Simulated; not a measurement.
The numbers below are computed, except where a source is named.
Species: Mc2+. Configuration: [Rn] 5f14 6d10 7p(up 1.5, down 1.5) 7s(up 0, down 0) (fractional occupations, a model configuration). Level of theory: scalar-relativistic Kohn-Sham, r2SCAN, spin-polarised, spherical densities, finite nucleus; meta-GGA in the generalised Kohn-Sham scheme; Fermi nuclear charge, rms radius 6.1 fm (estimated from 0.836 A^(1/3) + 0.57 fm) (a radial shooting solver on a logarithmic mesh with Libxc functionals).

X-ray form factor f0, the Fourier transform of the density (f0(0) = 113):

sin(theta)/lambda (1/angstrom)  f0 (electrons)
0.05                                   111.703
0.1                                    108.231
0.15                                   103.496
0.2                                     98.308
0.25                                    93.113
0.3                                     88.097
0.4                                     78.878
0.5                                     70.954
0.6                                     64.304
0.8                                     53.908
1                                       46.117
1.25                                    38.913
1.5                                     33.657
2                                       25.937

The calculation behind this took 0.41 s (wall time) on one thread (processor not recorded).
